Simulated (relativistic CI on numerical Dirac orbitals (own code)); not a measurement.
Mc⁹²⁺: computed level list

Computed by Dirac-Coulomb-Breit CI, orbitals from a KLI potential per configuration, QED by a radiative potential, unscaled Slater integrals (own radial code, finite nucleus).

Configuration list (outside the closed core [Ne]): 3s2 3p6 3d5, 3s2 3p5 3d6, 3s2 3p4 3d7, 3s 3p6 3d6, 3p6 3d7, 3s2 3p6 3d4 4s, 3s 3p5 3d7, 3s2 3p6 3d4 4p, 3s2 3p6 3d4 4d, 3s2 3p4 3d6 4s, 3s2 3p5 3d5 4s, 3s2 3p6 3d4 4f, 3s2 3p6 3d3 4s2, 3s2 3p4 3d6 4p, 3s2 3p5 3d5 4p, 3s2 3p6 3d3 4s 4p, 3s2 3p6 3d3 4s 4d, 3s 3p5 3d6 4s, 3s2 3p6 3d4 5s, 3s2 3p5 3d4 4s2, 3s2 3p6 3d3 4p2, 3s 3p6 3d5 4s, 3s2 3p6 3d4 5d, 3s2 3p6 3d4 5g, 3s2 3p6 3d3 4d2, 3p6 3d5 4s2. Levels of other configurations are missing.

The lowest level is 3s2 3p6 3d5 2D_5/2, with 29 % of that term; Hund's rules for 3s2 3p6 3d5 give 6S with J = 5/2, of which the calculation keeps J, while another term leads.

```
No.  Configuration  Term     J   E (eV)    %  Next component (%)  Lifetime (s)
  1    3s2 3p6 3d5    2D   5/2     0.00   29               22 2F              
  2    3s2 3p6 3d5    4P   5/2   539.66   27               26 6S      4.60e-10
  3    3s2 3p6 3d5    2H  11/2   553.75   49               26 4G              
  4    3s2 3p6 3d5    4G   7/2   556.10   28               28 2F      1.15e-09
  5    3s2 3p6 3d5    4D   3/2   562.80   35               24 4P      5.58e-10
  6    3s2 3p6 3d5    2G   9/2   567.76   40               22 4F      1.14e-06
  7    3s2 3p6 3d5    2D   5/2   577.23   45               23 2F      8.16e-08
  8    3s2 3p6 3d5    2G   7/2   583.98   39               38 2F      1.62e-08
  9    3s2 3p6 3d5    2S   1/2   590.60   39               27 4P      3.42e-07
 10    3s2 3p6 3d5    2D   3/2   623.02   69               13 4F      1.52e-08
 11    3s2 3p6 3d5    6S   5/2  1095.24   41               26 4G      2.66e-10
 12    3s2 3p6 3d5    4G  11/2  1105.56   52               48 2I      6.69e-10
 13    3s2 3p6 3d5    4D   7/2  1109.60   53               43 4G      4.50e-10
 14    3s2 3p6 3d5    2I  13/2  1110.37  100                          3.61e-09
 15    3s2 3p6 3d5    4G   9/2  1110.82   66               33 2G      6.69e-10
 16    3p5 3d6(3F)   4G°  11/2  1115.18   44              23 6F°      1.29e-11
 17    3s2 3p6 3d5    4D   1/2  1126.41   80               20 2S      3.55e-10
 18    3s2 3p6 3d5    2F   5/2  1126.66   43               35 4D      5.10e-10
 19    3s2 3p6 3d5    4P   3/2  1127.20   54               36 4F      3.03e-10
 20    3p5 3d6(1D)   2D°   5/2  1132.21   32              21 4P°      9.91e-12
 21    3s2 3p6 3d5    2H   9/2  1133.73   54               45 4F      5.11e-10
 22    3p5 3d6(3F)   4F°   9/2  1134.03   38              27 2G°      1.19e-11
 23    3s2 3p6 3d5    2G   7/2  1137.50   61               35 2F      1.43e-09
 24    3p5 3d6(3P)   4D°   7/2  1141.97   36              27 2F°      6.47e-13
 25    3s2 3p6 3d5    2D   3/2  1142.91   80               20 4D      1.15e-09
 26    3s2 3p6 3d5    4F   5/2  1146.03   66               27 2D      4.30e-10
 27    3s2 3p6 3d5    2G   7/2  1154.54   50               30 2F      9.83e-10
 28    3p5 3d6(1D)   2P°   1/2  1155.19   44              21 4D°      1.17e-11
 29    3s2 3p6 3d5    4P   1/2  1157.49   53               46 2P      6.68e-10
 30    3s2 3p6 3d5    2G   9/2  1170.60   82               11 4F      1.76e-09
 31    3p5 3d6(3F)   2F°   7/2  1178.31   30              30 4D°      2.16e-13
 32    3p5 3d6(1S)   2P°   3/2  1195.15   37              18 4D°      2.43e-12
 33    3s2 3p6 3d5    2P   3/2  1201.43   74               23 2D      1.77e-09
 34    3s2 3p6 3d5    2D   5/2  1210.20   84                9 2F      1.30e-09
 35    3p5 3d6(3F)   2D°   5/2  1214.72   30              22 2F°      6.28e-14
 36    3p5 3d6(1S)   2P°   3/2  1216.75   28              24 2D°      7.52e-14
 37    3p5 3d6(5D)   6F°  11/2  1663.79   46              20 2H°      7.97e-12
 38    3p5 3d6(3G)   4H°  13/2  1668.48   66              23 4I°      3.29e-12
 39    3p5 3d6(5D)   6F°   9/2  1669.06   35              19 4F°      3.39e-12
 40    3s2 3p6 3d5    4P   5/2  1670.70   31               24 2F      2.04e-10
 41    3p5 3d6(3H)   4I°  15/2  1678.99   63              37 2K°      2.72e-11
 42    3p5 3d6(3P)   4P°   5/2  1683.77   24              18 2F°      1.53e-12
 43    3s2 3p6 3d5    2H  11/2  1683.83   51               26 2I      3.96e-10
 44    3p5 3d6(3F)   2D°   3/2  1684.13   31              26 4F°      1.86e-12
 45    3p5 3d6(3F)   4F°   7/2  1684.45   31              19 6D°      4.95e-13
 46    3p5 3d6(5D)   6D°   9/2  1685.96   23              22 4F°      4.66e-13
 47    3s2 3p6 3d5    2F   7/2  1686.07   28               26 4G      2.91e-10
 48    3p5 3d6(3G)   2F°   7/2  1689.58   35              18 4D°      1.12e-12
 49    3s2 3p6 3d5    4D   3/2  1693.34   34               24 2D      2.33e-10
 50    3p5 3d6(3H)   2I°  13/2  1694.32   46              43 4H°      5.09e-13
 51    3s2 3p6 3d5    2G   9/2  1698.48   44               21 4F      4.06e-10
 52    3p5 3d6(3G)   4G°  11/2  1698.60   42              25 4H°      4.45e-13
 53    3p5 3d6(1F)   2G°   9/2  1701.12   34              28 4F°      1.18e-12
 54    3p5 3d6(3D)   4P°   1/2  1701.64   35              25 4D°      3.03e-12
 55    3p5 3d6(3D)   2P°   3/2  1705.97   26              24 4D°      6.03e-13
 56    3s2 3p6 3d5    2D   5/2  1708.25   51               23 2F      3.94e-10
 57    3p5 3d6(3P)   4D°   7/2  1709.70   30              18 2F°      3.20e-12
 58    3s2 3p6 3d5    2G   7/2  1714.75   43               37 2F      3.98e-10
 59    3p5 3d6(3F)   4D°   5/2  1719.89   19              17 2F°      1.65e-13
 60    3s2 3p6 3d5    2S   1/2  1724.90   40               31 2P      4.02e-10
 61    3p5 3d6(3F)   4G°   9/2  1725.30   37              32 2G°      1.04e-12
 62    3p5 3d6(1S)   2P°   3/2  1728.30   35              26 4D°      3.66e-13
 63    3p5 3d6(5D)   4D°   5/2  1729.19   42              14 4P°      2.79e-13
 64    3p5 3d6(1G)   2H°  11/2  1736.27   59              25 4G°      8.99e-12
 65    3p5 3d6(1F)   2F°   7/2  1738.73   41              23 2G°      1.92e-13
 66    3p5 3d6(1F)   2F°   5/2  1743.14   25              22 2D°      1.57e-13
 67    3p5 3d6(1D)   2F°   7/2  1743.78   27              24 4D°      2.09e-13
 68    3p5 3d6(3P)   2D°   3/2  1747.75   42              15 4P°      2.59e-13
 69    3p5 3d6(3D)   4P°   1/2  1750.74   32              27 4D°      1.38e-13
 70    3p5 3d6(3F)   4D°   5/2  1751.91   28              22 4P°      3.94e-13
```

Energies count from the lowest computed level; ° marks odd parity; lifetimes are radiative, by E1, M1, E2, M2 decay to levels of this space only; some are left blank where a channel outside the calculation adds to the decay or the decay crosses a small, uncertain gap. Percentages are summed over parent terms; the parents shown are those of the largest component, closed shells are left out there.

The mean weight of the leading LS term, summed over parents, in these 70 levels is 44 %, and that of the leading jj configuration (from the same eigenvectors) 100 %, so jj coupling describes them better and the LS labels are nominal.

At this charge energies of transitions that change n are usually good to better than 1 %, and those within a shell (Δn = 0) to a few per cent.

LS names give the leading component of a level, which can be under half, so a name can repeat, a term be missing and a line seem to break the LS rules.

Cost: the calculation behind this needed 19 s on one thread (processor not recorded).
